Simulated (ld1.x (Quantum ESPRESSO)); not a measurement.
Pa ultrasoft: all-electron and pseudo phase curves

* Element: Pa
* Generator: ld1.x (Quantum ESPRESSO) 7.5
* Type: ultrasoft
* Functional: PBE
* Relativity: non-relativistic
* Frozen core: [Xe] 4f14 5d10
* Valence charge: 13
* Reference configuration: 5f2 6s2 6p6 6d1 7s2 7p0
* Partial waves: 6s (bound): rcut 2.35, rcutus 3.30 bohr; 7s (bound): rcut 2.35, rcutus 3.30 bohr; 6p (bound): rcut 2.85, rcutus 3.35 bohr; 7p (bound, empty): rcut 2.85, rcutus 3.35 bohr; 6d (bound): rcut 3.20, rcutus 3.85 bohr; 6d channel at 0.25 Ry: rcut 3.20, rcutus 3.85 bohr; 5f (bound): rcut 1.85, rcutus 2.00 bohr; 5f channel at 0.55 Ry: rcut 1.85, rcutus 2.00 bohr
* Local potential: all-electron potential smoothed inside 3.25 bohr (lloc = -1)
* Core correction: none
* Augmentation charge: PSQ, inside the norm-conserving radii

The phase is arctan(r·u′/u) with u = r·R(r), unwrapped; energies in Ry, scanned from -5 to 5 Ry. A pole is an energy at which the radial function vanishes at the test radius. The pseudo phase is shifted by a multiple of π to meet the all-electron one at the reference energy, and phase errors are pseudo minus all-electron; the curves can meet again beyond the range given. Levels narrower than the energy grid can be missing from the lists of poles.

For each channel, where are the poles, and over which energies does the pseudopotential scatter like the atom?

```
channel  radius (bohr)  reference energy (Ry)  poles, all-electron       poles, pseudo  unbroken range about the reference energy with phases within 0.05 rad  phase error 1 Ry above the reference energy (rad)
      s           4.19                  -0.25    -2.55, 0.78, 4.71         -2.55, 0.79                                                              below 2.1                                             +0.001
      p           4.19                  -0.10          -1.56, 1.38         -1.56, 1.00                                                            -0.3 to 0.1                                             -0.085
      d           4.19                  -0.28          -0.06, 2.67  -3.85, -0.06, 0.42                                                            -3.0 to 0.4                                             -2.975
      f           4.19                  -0.62    -0.61, 1.68, 4.83   -0.61, 1.68, 4.99                                                              below 2.8                                             +0.000
```

The ghost test of this file was not conclusive. Its overlap operator is not positive definite in a basis up to 400 Ry (lowest eigenvalue p -1.82, d -1.08), so the file is unfit for use: the generalised eigenproblem breaks down once the basis is large enough, and its test numbers describe a broken file.

Phases in the d channel:

```csv
E (Ry),all-electron,pseudo
-5.00,1.462,4.623
-4.74,1.459,4.628
-4.48,1.456,4.639
-4.22,1.452,4.671
-3.96,1.448,1.727
-3.70,1.444,1.224
-3.44,1.439,1.349
-3.18,1.433,1.373
-2.92,1.427,1.379
-2.66,1.419,1.378
-2.40,1.410,1.373
-2.14,1.400,1.365
-1.88,1.386,1.353
-1.62,1.369,1.337
-1.36,1.346,1.314
-1.10,1.310,1.278
-0.84,1.246,1.212
-0.58,1.066,1.028
-0.32,-0.636,-0.641
-0.06,-1.566,-1.573
0.20,-1.725,-1.726
0.46,-1.844,-4.900
0.72,-2.028,-5.007
0.98,-2.539,-5.103
1.24,-3.791,-5.241
1.50,-4.337,-5.475
1.76,-4.515,-5.910
2.02,-4.602,-6.553
2.28,-4.657,-7.053
2.54,-4.696,-7.322
2.80,-4.729,-7.470
3.06,-4.759,-7.561
3.32,-4.792,-7.621
3.58,-4.830,-7.664
3.84,-4.885,-7.696
4.10,-4.978,-7.722
4.36,-5.204,-7.742
4.62,-6.138,-7.759
4.88,-7.302,-7.773
```

The calculation behind this needed 2.9 s of wall time on one thread (processor not recorded).
